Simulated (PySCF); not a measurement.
A side-by-side comparison of computed properties.

First species: C₇H₇OPS.
InChI=1S/C7H7OPS/c1-10-7-3-2-4-9-6(7)5-8/h2-5H,1H3

Second species: C4H13NOSi2.
Geometry (GFN2-xTB, Å), atoms numbered from 1 in this order:
```
atom  x, y, z in Å
C1     1.3403    2.0652   -0.9965
C2     1.8744    0.9410   -0.5528
C3     1.5347   -0.4162   -1.0571
Si4    0.4476   -1.3608    0.1958
O5     1.3917   -1.4862    1.5176
N6    -1.0295   -0.5355    0.6011
C7    -0.9529    0.5802    1.5285
Si8   -2.4947   -0.6240   -0.3199
H9     0.6206    2.0709   -1.7997
H10    1.6008    3.0254   -0.5834
H11    2.5895    0.9641    0.2591
H12    2.4497   -0.9825   -1.2275
H13    1.0039   -0.3404   -2.0057
H14    0.0495   -2.6786   -0.2931
H15    1.0456   -1.8711    2.3190
H16   -0.9146    1.5376    1.0031
H17   -0.0603    0.5013    2.1456
H18   -1.8299    0.5833    2.1785
H19   -2.6288    0.5170   -1.2370
H20   -3.5956   -0.5933    0.6506
H21   -2.4509   -1.8804   -1.0572
```

Levels: PBE0/pcSseg-1 for dipole moment, HOMO energy, LUMO energy and HOMO–LUMO gap; GFN2-xTB for rotational constant A and rotational constant C. Geometries: GFN2-xTB. Each species is one conformer at its optimised geometry, gas phase, non-relativistic unless stated. Electronic properties by PySCF.

The conformers computed, where there is a choice (atom-mapped SMILES and torsion angles):
- `[CH3:1][S:2][c:3]1[cH:4][cH:5][cH:6][p:7][c:8]1[CH:9]=[O:10]`: C1–S2–C3–C4 -2°, P7–C8–C9–O10 0°
- `[CH2:1]=[CH:2][CH2:3][Si@@H:4]([OH:5])[N:6]([CH3:7])[SiH3:8]`: C1–C2–C3–Si4 -106°, C2–C3–Si4–O5 -62°, C3–Si4–N6–C7 -77°, H–O5–Si4–C3 176°

Values for the first species:

```
Dipole moment         : 5.87 D
HOMO energy           : -6.76 eV
LUMO energy           : -2.51 eV
HOMO–LUMO gap         : 4.25 eV
Rotational constant A : 1.441 GHz
Rotational constant C : 0.537 GHz
```

Problem. Estimate the same properties for the second species, and the change in each.

Solution. 
```tsv
property	first	second	second less first
dipole moment	5.87 D	1.22 D	-4.65 D
HOMO energy	-6.76 eV	-6.62 eV	+0.14 eV
LUMO energy	-2.51 eV	0.30 eV	+2.81 eV
HOMO–LUMO gap	4.25 eV	6.92 eV	+2.67 eV
rotational constant A	1.441 GHz	1.671 GHz	+0.230 GHz
rotational constant C	0.537 GHz	0.847 GHz	+0.310 GHz
```

On the first: The dipole matches unit charges of opposite sign 1.22 Å apart (1 e·Å = 4.8032 D).

On the second: The dipole equals about 4.1 × 10⁻³⁰ C·m (1 D = 3.33564 × 10⁻³⁰ C·m).

Cost: of two timed runs behind this (PBE0/pcSseg-1 NMR shielding; inputs of 17 to 21 atoms), the shorter needed 46 s of wall time and the longer 52 s, on one thread of AMD EPYC 7R43 or Arm Neoverse V2. The hosts were shared with other jobs, which can slow a run.
